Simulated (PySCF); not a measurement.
# Peak assignment

Geometry:
| atom | x (Å) | y (Å) | z (Å) |
| --- | --- | --- | --- |
| Si1 | 3.544 | 0.764 | -0.775 |
| S2 | 2.699 | -1.063 | -0.051 |
| C3 | 1.015 | -0.460 | 0.318 |
| C4 | 0.056 | -1.569 | 0.789 |
| C5 | -0.930 | -1.206 | -0.342 |
| C6 | -2.170 | -0.406 | 0.063 |
| C7 | -1.667 | 1.025 | 0.271 |
| C8 | -0.616 | 1.197 | -0.828 |
| C9 | 0.088 | -0.155 | -0.883 |
| H10 | 4.973 | 0.477 | -1.088 |
| H11 | 2.847 | 1.249 | -2.006 |
| H12 | 3.448 | 1.840 | 0.260 |
| H13 | 1.096 | 0.380 | 1.026 |
| H14 | -0.324 | -1.448 | 1.815 |
| H15 | 0.481 | -2.578 | 0.695 |
| H16 | -1.171 | -2.044 | -1.011 |
| H17 | -2.678 | -0.825 | 0.946 |
| H18 | -2.897 | -0.421 | -0.766 |
| H19 | -1.197 | 1.125 | 1.265 |
| H20 | -2.471 | 1.776 | 0.226 |
| H21 | -1.112 | 1.392 | -1.794 |
| H22 | 0.079 | 2.033 | -0.645 |
| H23 | 0.551 | -0.378 | -1.855 |

Theory: geometry: PBE0-D3(BJ)/def2-SVP, σ from GIAO-PBE0/pcSseg-1, in PySCF 2.14.0 with density-fitted response routines (no relativistic terms, fast rotation and ring inversion assumed for equivalent nuclei, no solvent model, one conformer).

Scale: ¹³C (184.41 ppm), ¹H (31.27 ppm) against TMS (reference shieldings calculated alike).

Question: Assign these signals to the numbered atoms. ¹³C{¹H} NMR (computed): δ 51.5 (CH), 43.3 (CH), 35.9 (CH2), 35.4 (CH2), 34.7 (CH), 34.6 (CH2), 27.0 (CH2).

Answer: 
```tsv
δ (ppm)	atoms	environment	reason
51.5	C9	sp3 CH in a ring	saturated and bonded to C and H only
43.3	C3	sp3 CH bonded to S	–
35.9	C4	sp3 CH2 in a ring	aliphatic region, no heteroatom directly attached
35.4	C8	sp3 CH2 in a ring	–
34.7	C5	sp3 CH in a ring	saturated and bonded to C and H only
34.6	C6	sp3 CH2 in a ring	saturated and bonded to C and H only
27.0	C7	sp3 CH2 in a ring	–
```

C4 and C8; C8 and C5; C5 and C6 lie closer than the usual error of such a calculation, so a measured spectrum could show them in the other order.

Question: Assign these signals to the numbered atoms. ¹H NMR (600 MHz, computed): δ 4.48 (s, 3H), 2.61 (m, 1H), 2.42 (m, 1H), 2.42 (m, 1H), 2.16 (m, 1H), 1.87 (m, 1H), 1.68 (m, 1H), 1.61 (m, 1H), 1.42 (m, 1H), 1.41 (m, 1H), 1.39 (m, 1H), 1.39 (m, 1H).

Answer: 
4.48 → H10/H11/H12, hydrogen on a silicon bonded to S
2.61 → H16, hydrogen on an sp3 CH in a ring
2.42 → H23, hydrogen on an sp3 CH in a ring
2.42 → H13, hydrogen on an sp3 CH bonded to S
2.16 → H15, hydrogen on an sp3 CH2 in a ring
1.87 → H14, hydrogen on an sp3 CH2 in a ring
1.68 → H20, hydrogen on an sp3 CH2 in a ring: far from electronegative atoms and π systems
1.61 → H19, hydrogen on an sp3 CH2 in a ring
1.42 → H17, hydrogen on an sp3 CH2 in a ring
1.41 → H18, hydrogen on an sp3 CH2 in a ring
1.39 → H22, hydrogen on an sp3 CH2 in a ring
1.39 → H21, hydrogen on an sp3 CH2 in a ring

H23 and H13; H20 and H19; H17 and H18; H18 and H22; H22 and H21 lie closer than the usual error of such a calculation, so a measured spectrum could show them in the other order.

Shifts are as computed. Against solution values, carbons near 30 ppm lie about +2 ppm off and those near 130 ppm about +5 ppm. Of 1313 compounds with measured shifts, 239 miss one by over three times the rms of a fit or turn the order of signals round; such compounds aren't used in these exercises. No couplings were computed; multiplicities are counted from neighbouring protons, with m where these are inequivalent, close in shift, in a saturated or five-membered ring or joined by F or P, and br s for small geminal =CH2 splittings.

The PBE0/pcSseg-1 NMR shielding run behind this (23 atoms in its input) took 47 s of wall time on one thread of Arm Neoverse V2, with a peak memory of 1.2 GiB. The host was shared with other jobs, which can slow a run.
